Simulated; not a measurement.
W(CH)Cl3 (CHCl3W). The state is a triplet with charge 0. Geometry PBE-D4/def2-SVP, that of the neutral singlet; atoms count from 1.

Cartesian coordinates in Å:
```
W -0.0226 -0.3871 0.3084
C 0.0576 0.9826 -0.7826
H 0.1080 1.8425 -1.4675
Cl 1.9311 -0.2642 1.4814
Cl -0.1770 -2.1864 -1.0870
Cl -1.8970 0.0126 1.5474
```

In the def2 sets W takes a core potential; there is no spin–orbit coupling. At PBE0-D4/def2-TZVP a singlet of charge 0 lies 2.41 eV below the triplet at the same geometry.

(1) Estimate the Mulliken populations from the PBE0/def2-TZVP orbitals of the program.

(2) Where does the spin sit?

(3) And the Mayer bond orders between bonded heavy atoms (over 0.3)?

Results:

(1) 
| atom | charge (e) | spin (α − β) | d electrons |
| --- | --- | --- | --- |
| W1 | 0.95 | 1.05 | 4.06 |
| C2 | -0.23 | 0.65 | – |
| H3 | 0.19 | -0.02 | – |
| Cl4 | -0.29 | 0.16 | – |
| Cl5 | -0.31 | 0.08 | – |
| Cl6 | -0.31 | 0.08 | – |
Mulliken values and Mayer orders depend strongly on the basis.

(2) Summed by element: W 1.05, C 0.65, H -0.02, Cl 0.32, of 2 unpaired in all. Largest on single atoms: W1 1.05, C2 0.65, Cl4 0.16.

(3) W1–C2 2.15 (1.75 Å); W1–Cl4 1.14 (2.28 Å); W1–Cl5 1.10 (2.28 Å); W1–Cl6 1.10 (2.28 Å).
